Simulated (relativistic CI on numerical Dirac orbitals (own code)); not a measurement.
What each ingredient does to the levels of Fr42+

Base calculation: Dirac-Coulomb-Breit CI, separate exchange-only KLI orbitals for each configuration, model QED (radiative potential, 1s self-energy scaled to tabulated hydrogen-like ionisation energies), unscaled Slater integrals.

CI space (outside the closed core [Ar] 3d10): 4s2 4p6 4d9, 4s2 4p6 4d8 4f, 4s2 4p5 4d10, 4s 4p6 4d10, 4s2 4p5 4d9 4f, 4s 4p6 4d9 4f, 4s2 4p6 4d8 5s, 4s2 4p6 4d7 4f 5s, 4s2 4p6 4d8 5p, 4s2 4p5 4d9 5s, 4s2 4p6 4d8 5f, 4s2 4p6 4d7 5s 5p, 4p6 4d10 4f, 4s2 4p5 4d9 5d, 4s 4p6 4d9 5s, 4s2 4p6 4d8 6p, 4p6 4d10 5p, 4p6 4d9 4f2, 4p6 4d8 4f3, 4p5 4d10 4f2, 4p5 4d9 4f3, 4p6 4d8 4f2 5s, 4p6 4d10 5s, 4p5 4d10 4f 5s, 4p6 4d9 5s2, 4p6 4d8 4f 5s2, 4p5 4d10 5s2, 4p5 4d9 4f 5s2. Double excitations out of closed p, d and f shells are left out; levels of such configurations are missing from the list, as are those of other unlisted configurations, and high levels can miss mixing partners. These lack a partner that the ground configuration has and come out too high: 4s2 4p6 4d8 5p, 4s2 4p5 4d9 5s, 4s2 4p6 4d8 5f, 4s2 4p5 4d9 5d, 4s2 4p6 4d8 6p.

Variants: (1) valence Slater integrals scaled by 0.9; (2) one mean potential for all configurations; (3) non-relativistic limit. Shifts of the energy above 4s2 4p6 4d9 2D_5/2, in cm⁻¹, for the lowest level and the first level of each name with at least 55 % of one term (blank where a level changes its place among those of its configuration and J or its character, or is not in the variant):

| Level | Base | Δ(1) | Δ(2) | Δ(3) |
| --- | --- | --- | --- | --- |
| 4s2 4p6 4d9 2D_5/2 | 0 | 0 | 0 | 0 |
| 4s2 4p6 4d9 2D_3/2 | 328042 | -356 | +31 | -328042 |
| 4s2 4p6 4d8 4f 4I°_15/2 | 2163276 | +5124 | -1326 | -110563 |
| 4s2 4p6 4d8 4f 4H°_13/2 | 2184946 | +3326 | -1324 | -122030 |
| 4s2 4p6 4d8 4f 4F°_3/2 | 2359439 | +9526 | -1344 |  |
| 4s2 4p6 4d8 4f 4I°_11/2 | 2411469 | +3888 | -1345 |  |
| 4s2 4p6 4d8 4f 2K°_13/2 | 2435096 | +1570 | -1335 |  |
| 4s2 4p6 4d8 4f 2K°_15/2 | 2520563 | +1574 | -1360 | -417589 |
| 4s2 4p6 4d8 4f 2I°_11/2 | 2525693 | -5413 | -1333 |  |

At this charge energies of transitions that change n are usually good to better than 1 %, and those within a shell (Δn = 0) to a few per cent.

Ionisation energy from the two ground configurations alone: base 2181.34 eV. The NIST ASD value (theoretical) is 2182 eV.

LS names give the leading component of a level, which can be under half, so a name can repeat, a term be missing and a line seem to break the LS rules.

Timing: 4 timed runs behind this took 6.3 to 8.2 s of wall time each, on one thread of Arm Neoverse V1. The hosts were shared with other jobs.
